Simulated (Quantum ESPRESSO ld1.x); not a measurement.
All-electron atom: Np+ in [Hg] 5f4.25 6p5.75 6d1 7s1 (fractional occupations, a model configuration).

All-electron calculation, non-relativistic Kohn-Sham, revPBE, spin-unpolarised, spherical densities, point nucleus; relativity is left out, which matters for an element this heavy. Program: ld1.x of Quantum ESPRESSO 7.5.

Energy parts (hartree):
total: -26335.569
kinetic: 26330.317
electron-nucleus: -62451.891
Hartree: 10229.094
exchange-correlation: -443.089

Orbitals (lengths in bohr, moments of r in powers of bohr; <r^-3> diverges for s and p1/2; r(max) is where P^2 peaks):
| orbital | occ. | eigenvalue (hartree) | <r^4> | r(max) | <r> | <r^-3> |
|---|---|---|---|---|---|---|
| 1s | 2 | -3775.80 | 3.138e-07 | 0.011 | 0.01626 | - |
| 2s | 2 | -656.365 | 0.00004902 | 0.059 | 0.06802 | - |
| 2p | 6 | -635.240 | 0.00003037 | 0.045 | 0.05735 | 29100 |
| 3s | 2 | -166.066 | 0.001572 | 0.158 | 0.1692 | - |
| 3p | 6 | -155.719 | 0.001362 | 0.148 | 0.1604 | 6601 |
| 3d | 10 | -136.401 | 0.0008679 | 0.115 | 0.1389 | 1203 |
| 4s | 2 | -42.2277 | 0.03021 | 0.344 | 0.3605 | - |
| 4p | 6 | -37.4365 | 0.03102 | 0.341 | 0.3597 | 1711 |
| 4d | 10 | -28.5040 | 0.03213 | 0.327 | 0.3555 | 286.3 |
| 4f | 14 | -16.1197 | 0.03252 | 0.277 | 0.3417 | 73.95 |
| 5s | 2 | -9.36668 | 0.5296 | 0.706 | 0.7429 | - |
| 5p | 6 | -7.50377 | 0.6413 | 0.729 | 0.7741 | 409.4 |
| 5d | 10 | -4.24675 | 1.054 | 0.783 | 0.8596 | 57.04 |
| 5f | 4.25 | -0.59599 | 7.458 | 0.964 | 1.256 | 7.397 |
| 6s | 2 | -1.55241 | 13.63 | 1.52 | 1.662 | - |
| 6p | 5.75 | -1.03679 | 22.79 | 1.66 | 1.867 | 64.33 |
| 6d | 1 | -0.32799 | 136.4 | 2.20 | 2.761 | 4.605 |
| 6f | 0 | -0.05053 | 19010 | 8.29 | 9.711 | 0.02889 |
| 7s | 1 | -0.28722 | 614.8 | 3.82 | 4.281 | - |
| 7p | 0 | -0.19461 | 1380 | 4.59 | 5.225 | 6.531 |

The highest occupied level is 7s at -7.816 eV. Summed over all electrons, <r^2> = 84.80 bohr^2, which gives a Langevin (diamagnetic) susceptibility term of -67.2 x 10^-6 cm^3/mol. Virial ratio -V/T = 2.00020. The density falls to 0.001 e/bohr^3 at r = 4.88 bohr.

Cost: the run behind this needed 0.66 s on one thread (processor not recorded).
